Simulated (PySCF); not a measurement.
Finite-field polarisability of Os²⁺ (osmium, charge +2)

[Xe] 4f14 5d6, high-spin 5D determinant. Calculation: PySCF 2.14, in aug-cc-pwCVDZ-PP with ECP60MDF; a scalar-relativistic core potential. Frozen: 5s2 5p6. Energy changes in a uniform field (μhartree):

```json
{"axis": "x", "F (au)": "0.0044", "HF": "-101.668", "MP2": "-104.401", "CCSD": "-106.094", "CCSD(T)": "-107.240"}
{"axis": "x", "F (au)": "0.0088", "HF": "-406.770", "MP2": "-417.711", "CCSD": "-424.489", "CCSD(T)": "-429.076"}
{"axis": "z", "F (au)": "0.0045", "HF": "-99.172", "MP2": "-99.718", "CCSD": "-101.754", "CCSD(T)": "-102.786"}
{"axis": "z", "F (au)": "0.009", "HF": "-396.836", "MP2": "-399.023", "CCSD": "-407.180", "CCSD(T)": "-411.315"}
```

By symmetry the remaining axis equals x.

(1) Derive α along x at CCSD(T) from the two fields.

(2) And the mean polarisability at each level?

Spin-orbit coupling, absent here, splits the open shell strongly.

A double-zeta set is small for polarisabilities.

## Answers

(1) With ΔE = −αF²/2 − γF⁴/24, α = −(16 ΔE(F) − ΔE(2F))/(6F²) = 11.08 bohr³.

(2) The components xx, yy, zz at CCSD(T) are 11.08, 11.08, 10.15, the third axis being equal by symmetry to one of the two computed. Means: HF 10.27, MP2 10.47, CCSD 10.66, CCSD(T) 10.77 bohr³.
